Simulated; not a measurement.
**A family of molecules: the dipole moment**

Gas-phase molecules, one atom swapped for its congeners: C2HF3Ti `C#[C][Ti]([F])([F])[F]`; C2HF3Zr `C#[C][Zr]([F])([F])[F]`; C2HF3Hf `C#[C][Hf]([F])([F])[F]`. All are singlets with charge 0.

Shapes, held fixed at every level: PBE0-D4/def2-TZVP. Programs: an electronic-structure code. Values in D.

```
               level  C2HF3Ti  C2HF3Zr  C2HF3Hf
   PBE-D4/def2-TZVPP     1.64     1.36     1.41
r2SCAN-D4/def2-TZVPP     1.76     1.46     1.52
 B3LYP-D4/def2-TZVPP     1.80     1.50     1.54
  wB97M-V/def2-TZVPP     1.57     1.33     1.41
```

At wB97M-V/def2-TZVPP the dipole moment isn't monotonic: it is largest for Ti and smallest for Zr (1.57 and 1.33 D). Every level shows the same order. For atoms past krypton def2 sets carry core potentials with scalar relativity.

Time and hardware: 12 timed runs behind this (inputs of 7 atoms) took 1.9 to 11 s of wall time each (median 4 s), on 4 threads of Arm Neoverse V1 or Arm Neoverse V2. The hosts were shared, and the program was a development build.
